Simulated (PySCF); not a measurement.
ClHMg. Atoms are numbered in the order given.

```xyz
3

Mg     0.0000     0.0000     1.1846
H      0.0000     0.0000     2.8726
Cl     0.0000     0.0000    -1.0052
```
Charge 0, spin multiplicity 1.

Geometry optimised at r2SCAN-D4/def2-TZVPD.

These are PBE0/def2-TZVPD in PySCF values and carry that method's errors.

Mulliken values depend strongly on the basis, most of all with diffuse functions as here. ESP charges are fitted to the potential on shells at 1.4 to 2.0 van der Waals radii. Atomic charges (e):

| atom | ESP fit | meta-Löwdin | Mulliken | IAO |
|---|---|---|---|---|
| Mg1 | 0.84 | (withheld) | 0.56 | 1.36 |
| H2 | -0.38 | (withheld) | -0.12 | -0.53 |
| Cl3 | -0.46 | (withheld) | -0.44 | -0.83 |

Fill in the missing entries. (An estimate is asked for; the answer gives what the named calculation found.)


- Mg1, meta-Löwdin: 1.26
- H2, meta-Löwdin: -0.46
- Cl3, meta-Löwdin: -0.80
